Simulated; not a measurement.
Neutral bohrium, configuration [Rn] 5f14 6d5 7s1 7p1 (not the ground configuration). Calculated with a radial shooting solver on a logarithmic mesh with Libxc functionals: Dirac Kohn-Sham, PBE, spin-unpolarised, spherical densities, finite nucleus; open shells fill j = l - 1/2 first; Fermi nuclear charge, rms radius 5.97 fm (estimated from 0.836 A^(1/3) + 0.57 fm).

X-ray form factor f0, the Fourier transform of the density (f0(0) = 107):

| sin(theta)/lambda (1/angstrom) | f0 (electrons) |
|---|---|
| 0.05 | 105.434 |
| 0.1 | 101.572 |
| 0.15 | 96.749 |
| 0.2 | 91.714 |
| 0.25 | 86.753 |
| 0.3 | 81.974 |
| 0.4 | 73.179 |
| 0.5 | 65.582 |
| 0.6 | 59.190 |
| 0.8 | 49.374 |
| 1 | 42.344 |
| 1.25 | 35.914 |
| 1.5 | 30.920 |
| 2 | 23.088 |

Run time: the run behind this took 0.24 s of wall time on one thread (processor not recorded).
